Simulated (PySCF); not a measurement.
Identify the unknown among the candidates.

All candidates are C9H8O.

- NMR, other nuclei: isotropic shieldings of nuclei other than C and H, by class: -316 (1 O) ppm [GIAO PBE0/pcSseg-1]
- 1H NMR: chemical shifts (computed TMS as zero) by class: 6.80 (1 H), 6.23 (1 H), 2.35 (3 H), 2.18 (3 H) ppm [GIAO PBE0/pcSseg-1]
- Dipole: 1.32 D [PBE0/pcSseg-1]
- 13C NMR: chemical shifts (computed TMS as zero) by class: 196.4 (1 C), 144.7 (1 C), 130.1 (1 C), 107.7 (1 C), 101.3 (1 C), 78.6 (1 C), 73.0 (1 C), 34.1 (1 C), 6.7 (1 C) ppm [GIAO PBE0/pcSseg-1]
- Rotational structure: rotational constants A, B, C: 3.734, 0.482, 0.429 GHz [GFN2-xTB]

Electronic properties: PySCF, gas phase, density fitting. Levels stand in brackets. One conformer (not necessarily the lowest) at the GFN2-xTB geometry, without solvent, vibrations or thermal averaging. Each NMR value is the plain mean over a class of atoms that symmetry, rotation or inversion makes alike.

**Question.** Which candidate is it?
A. `C#Cc1ccc(OC)cc1`
B. `C=CC(=O)c1ccccc1`
C. `O=C1CCc2ccccc21`
D. `CC#CC#C/C=C\C(C)=O`

**Answer.** D. It is `CC#CC#C/C=C\C(C)=O`. Numbering: `[CH3:1][C:2]#[C:3][C:4]#[C:5]/[CH:6]=[CH:7]\[C:8]([CH3:9])=[O:10]`. Its formula, C9H8O, gives 6 degrees of unsaturation: 0 rings and 6 π bonds in the structure found. 9 carbons fall into 9 classes; from least to most shielded: ketone carbonyl carbon [C8] (196.4 ppm), alkene CH carbon [C7] (144.7 ppm), alkene CH carbon [C6] (130.1 ppm), alkyne carbon [C4] (107.7 ppm), alkyne carbon [C2] (101.3 ppm), alkyne carbon [C5] (78.6 ppm), alkyne carbon [C3] (73.0 ppm), methyl carbon next to a carbonyl [C9] (34.1 ppm), propargylic carbon [C1] (6.7 ppm). Hydrogen classes from least to most shielded: 1 H on an alkene CH carbon, C7 (6.80 ppm), 1 H on an alkene CH carbon, C6 (6.23 ppm), 3 H on a propargylic carbon, C1 (2.35 ppm), 3 H on a methyl carbon next to a carbonyl, C9 (2.18 ppm). The other shieldings belong to: -316 ppm, ketone oxygen [O10]. By its constants the optimised geometry is an asymmetric top.

The others, at the same levels:
- `C#Cc1ccc(OC)cc1` fails: it has 7 carbon classes against 9; its computed 13C shifts are 167.0 (1 C), 141.0 (2 C), 118.3 (1 C), 118.0 (2 C), 89.1 (1 C), 85.2 (1 C), 55.8 (1 C) ppm, 1H shifts are 7.82 (2 H), 6.99 (2 H), 3.93 (3 H), 2.69 (1 H) ppm and rotational constant A is 4.914 GHz (against 3.734 GHz).
- `C=CC(=O)c1ccccc1` fails: it has 7 carbon classes against 9; its computed 13C shifts are 189.3 (1 C), 141.5 (1 C), 140.4 (1 C), 139.3 (1 C), 135.5 (2 C), 134.1 (2 C), 133.8 (1 C) ppm, 1H shifts are 8.60 (2 H), 7.85 (1 H), 7.81 (2 H), 7.68 (1 H), 7.35 (1 H), 6.39 (1 H) ppm and rotational constant A is 3.558 GHz (against 3.734 GHz).
- `O=C1CCc2ccccc21` fails: its computed 13C shifts are 209.2 (1 C), 161.9 (1 C), 142.3 (1 C), 139.8 (1 C), 132.2 (1 C), 131.8 (1 C), 131.4 (1 C), 38.7 (1 C), 28.5 (1 C) ppm, 1H shifts are 8.27 (1 H), 7.85 (1 H), 7.76 (1 H), 7.68 (1 H), 3.16 (2 H), 2.70 (2 H) ppm and rotational constant A is 2.589 GHz (against 3.734 GHz).

Each candidate is one conformer, not necessarily the lowest. The conformers computed, where there is a choice (atom-mapped SMILES and torsion angles):
- `[CH3:1][C:2]#[C:3][C:4]#[C:5]/[CH:6]=[CH:7]\[C:8]([CH3:9])=[O:10]`: C6–C7–C8–C9 179°
- `[CH:1]#[C:2][c:3]1[cH:4][cH:5][c:6]([O:7][CH3:8])[cH:9][cH:10]1`: C5–C6–O7–C8 0°
- `[CH2:1]=[CH:2][C:3](=[O:4])[c:5]1[cH:6][cH:7][cH:8][cH:9][cH:10]1`: C1–C2–C3–O4 0°, C2–C3–C5–C6 180°

Run times: 4 timed runs behind this (PBE0/pcSseg-1 NMR shielding; inputs of 18 atoms) needed 27 to 45 s of wall time each, on one thread of Arm Neoverse V1 or Intel Xeon 6975P-C (where recorded). Some hosts were shared with other jobs, which can slow a run.
